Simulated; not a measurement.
Geometry optimisation, RKS PBE0-D4/6-31G.

The input (input.yaml):

```yaml
crystal:
  periodic: [false, false, false]
  atoms:
    - { symbol: B, position_ang: [-3.4476, 0.5136, -0.3898] }
    - { symbol: Al, position_ang: [-1.4679, 0.9138, -0.379] }
    - { symbol: B, position_ang: [-0.2304, -0.3929, 0.6034] }
    - { symbol: O, position_ang: [-0.7081, -1.5172, 1.3252] }
    - { symbol: C, position_ang: [1.3806, -0.1482, 0.6784] }
    - { symbol: O, position_ang: [1.643, 1.1813, 1.1273] }
    - { symbol: Si, position_ang: [2.1806, -0.3971, -0.9828] }
    - { symbol: H, position_ang: [-3.8944, -0.371, 0.1467] }
    - { symbol: H, position_ang: [-4.2161, 1.3153, -0.928] }
    - { symbol: H, position_ang: [-0.8582, 2.19, -1.1073] }
    - { symbol: H, position_ang: [-0.7938, -2.2643, 0.6879] }
    - { symbol: H, position_ang: [1.8561, -0.8729, 1.4069] }
    - { symbol: H, position_ang: [1.4748, 1.1982, 2.0989] }
    - { symbol: H, position_ang: [1.8425, -1.7522, -1.437] }
    - { symbol: H, position_ang: [3.6072, -0.2264, -0.8826] }
    - { symbol: H, position_ang: [1.6088, 0.6074, -1.9239] }
basis:
  gaussian: { orbitals: "6-31G" }
hamiltonian:
  xc: pbe0
  dispersion: d4
relax:
  f_tol: 0.015
  max_steps: 40
```

Launched with:

```bash
$ dft run input.yaml --threads 1 --pin off --max-ram 2048MiB --backend cpu --events-out ev --progress --plain --runs-dir out
```

Question: Where does it end, and by what steps?

Answer: The run was cut off at its time limit. Limits of this set-up: no polarisation functions. After 32 steps the energy has fallen by 2.524 eV; H9 moved furthest, 2.81 Å. Joined: Al2–O6.

```tsv
step	energy less start (eV)	largest force component (eV/Å)	accepted
0	0.0000	2.304	yes
2	-0.9930	2.711	yes
4	-1.4077	0.894	yes
6	-1.5550	0.808	yes
8	-1.6517	0.299	yes
10	-1.7357	0.161	yes
12	-1.7938	0.536	yes
14	-1.9354	0.416	yes
16	-2.1748	0.980	yes
18	-2.3313	0.672	yes
20	-2.2394	1.481	no
22	-2.4317	0.258	yes
24	-2.4723	0.803	yes
26	-2.4824	0.735	no
28	-2.5208	0.074	yes
30	-2.5224	0.033	yes
32	-2.5235	0.014	yes
```

```xyz
16
Properties=species:S:1:pos:R:3
B -3.139 1.231 0.608
Al -1.479 0.615 -0.565
B -0.285 -1.117 -0.064
O -0.134 -2.481 -0.076
C 0.890 -0.235 0.552
O 0.277 1.118 0.343
Si 2.552 -0.396 -0.415
H -4.254 0.825 0.393
H -3.064 1.981 1.550
H -1.342 1.224 -2.072
H -0.847 -3.011 -0.461
H 1.038 -0.397 1.628
H 0.803 1.891 0.598
H 3.273 -1.630 0.045
H 3.403 0.818 -0.132
H 2.285 -0.460 -1.889
```

The run took 13 min on 1 thread of Intel(R) Xeon(R) Processor @ 2.50GHz (Skylake/Cascade Lake), on a shared host, peak memory 0.24 GiB.
